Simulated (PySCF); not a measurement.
Compound: C₂H₈O₅SSi.
Cartesian coordinates in Å at the PBE0-D3(BJ)/def2-SVP level; atoms count from 1:
```
atom  x, y, z in Å
C1     3.2584   -0.2942   -0.1538
O2     2.1011   -0.2963   -0.9478
Si3    0.5795   -0.6441   -0.4255
O4     0.1018    0.5876    0.6220
C5    -1.0828    1.2609    0.6066
S6    -2.4204    0.2928    1.3582
O7    -3.6782    0.9622    1.0760
O8    -2.0317   -0.1293    2.6802
O9    -2.3485   -1.0456    0.4151
H10    3.3903   -1.2495    0.3862
H11    3.2393    0.5223    0.5886
H12    4.1321   -0.1460   -0.8052
H13   -0.2934   -0.6130   -1.6267
H14    0.5696   -1.9271    0.3212
H15   -1.0313    2.1743    1.2219
H16   -1.4595    1.5254   -0.3996
H17   -3.0425   -0.9688   -0.2580
```

The closed-shell ground state was solved at several levels (PySCF, density fitting, gas phase, non-relativistic).

```tsv
level	basis functions	total energy (Eh)	HOMO (eV)	LUMO (eV)	gap (eV)	dipole (D)
PBE0/pcSseg-1	207	-1143.9997	-8.53	0.25	8.78	3.38
B3LYP/pcSseg-1	207	-1144.7922	-8.28	-0.07	8.21	3.38
```

(1) Estimate the row for wB97X-D/def2-SVPD, a basis of 270 functions; the other rows only guide the guess.

(2) Over all these levels, which gives the widest orbital gap and which the narrowest?

(3) How far do the dipole and the HOMO energy spread over the levels?

Results:

(1) Total energy -1144.1479 Eh, HOMO -10.53 eV, LUMO 1.34 eV, gap 11.87 eV, dipole 3.56 D.

(2) wB97X-D/def2-SVPD (range-separated hybrid) has the widest, 11.87 eV, and B3LYP/pcSseg-1 (global hybrid, 20 % exact exchange) the narrowest, 8.21 eV. Functional and basis both differ between the two, so the spread mixes both effects.

(3) The dipole runs from 3.38 to 3.56 D (mean 3.44 D) and the HOMO from -10.53 to -8.28 eV.

One conformer stands for the species.

Note: wB97X-D ran without an empirical dispersion term, which enters the total energy and its gradient alone.

Wall times with 17 atoms in the input: B3LYP/pcSseg-1 NMR shielding, 19 s; PBE0/pcSseg-1 NMR shielding, 21 s; TDDFT wB97X-D/def2-SVPD, 4.6 min. They ran on one thread of AMD EPYC 9B45. Each time covers all that its run computed. The hosts were shared with other jobs.
